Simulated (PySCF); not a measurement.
Excitations are Tamm–Dancoff values on a coarser integration grid. The basis has no diffuse functions, so Rydberg states are missing or too high.

CH$_{4}$BNO (charge 0, multiplicity 1)

These are B3LYP-D3(BJ)/def2-TZVP // M06-2X/def2-TZVP (PySCF) values and carry that method's errors. In this run the bonds changed from the drawn structure BC(N)=O.

* **HOMO**: -7.95 eV
* **dipole moment**: 4.70 D
* **LUMO**: -0.29 eV
* **HOMO–LUMO gap**: 7.66 eV
* **S1 excitation (TDA)**: 6.11 eV
* **S1 oscillator strength**: 0.009
* **T1 excitation (TDA)**: 5.18 eV
* **S1–T1 gap (TDA)**: 0.93 eV
* **vertical ionisation energy (Delta-SCF)**: 10.61 eV
* **total energy**: -195.4198 Ha
* **cost**: roughly 70 core-seconds

Bonded distances (Å): B1–C2 1.540, B1–O4 1.632, B1–H5 1.190, B1–H6 1.190, C2–N3 1.312, C2–O4 1.262, N3–H7 1.004, N3–H8 1.011. Angles (°): C2–B1–O4 46.8, C2–B1–H5 118.0, C2–B1–H6 118.0, O4–B1–H5 113.7, O4–B1–H6 113.7, H5–B1–H6 122.3, B1–C2–N3 164.4, B1–C2–O4 70.4, N3–C2–O4 125.2, C2–N3–H7 120.4, C2–N3–H8 120.3, H7–N3–H8 119.3, B1–O4–C2 62.8.
Charge 0, spin multiplicity 1.
